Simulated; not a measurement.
Calculated with an electronic-structure code (gas phase, PBE0-D4/def2-TZVP geometries, no zero-point term in ΔE). CBS: MP2 limit from def2 TZ/QZ plus the TZ coupled-cluster correction, frozen cores. This one scheme is used for every species. DFT in def2-TZVPP. One conformer a species, not always the lowest.

Reaction (substitution at a C–N bond): `C[N](C)[AlH][Cl]` + `O[Si]O` → `CO[Si]O` + `C[NH][AlH][Cl]`

CCSD(T)/CBS gives +6.8 kcal/mol.

Task: Another level gave +5.6 kcal/mol. Which?
A. B2PLYP/def2-TZVPP
B. CCSD(T)/def2-TZVPP
C. LDA (SPW92)/def2-TZVPP
D. BLYP/def2-TZVPP

Result: A. B2PLYP 5.6, BLYP 4.2, CCSD(T)/def2-TZVPP 6.7, LDA (SPW92) 7.9 kcal/mol.

Largest T1 diagnostic among the species: 0.015.

Leaving LDA and LC-ωPBE aside and taking each functional with its dispersion term where it has one, the values, not all of them listed here, spread over 1.5 kcal/mol, from BHLYP-D4 to PBE-QIDH. LDA lies +2.0 kcal/mol from PBE without D4. In def2-TZVPP, CCSD(T) changes the Hartree–Fock value by +3.4 kcal/mol (the triples alone add +0.4 kcal/mol) and MP2 changes it by +4.4 kcal/mol.

CCSD(T)/CBS has its own doubt, a few kJ/mol and more with outer-core shells, so smaller differences from it don't rank the levels.

Wall-clock times of runs on species here (5 to 12 atoms): PBE0-D4/def2-TZVPP single point (4 runs), 0.6 to 6.5 s each; PBE0-D4/def2-TZVP vibrational analysis (4 runs), 16 s to 4.2 min each. They ran on 2 to 4 threads of Arm Neoverse V2 (where recorded). Some hosts were shared, so the times are rough. The program was a development build.
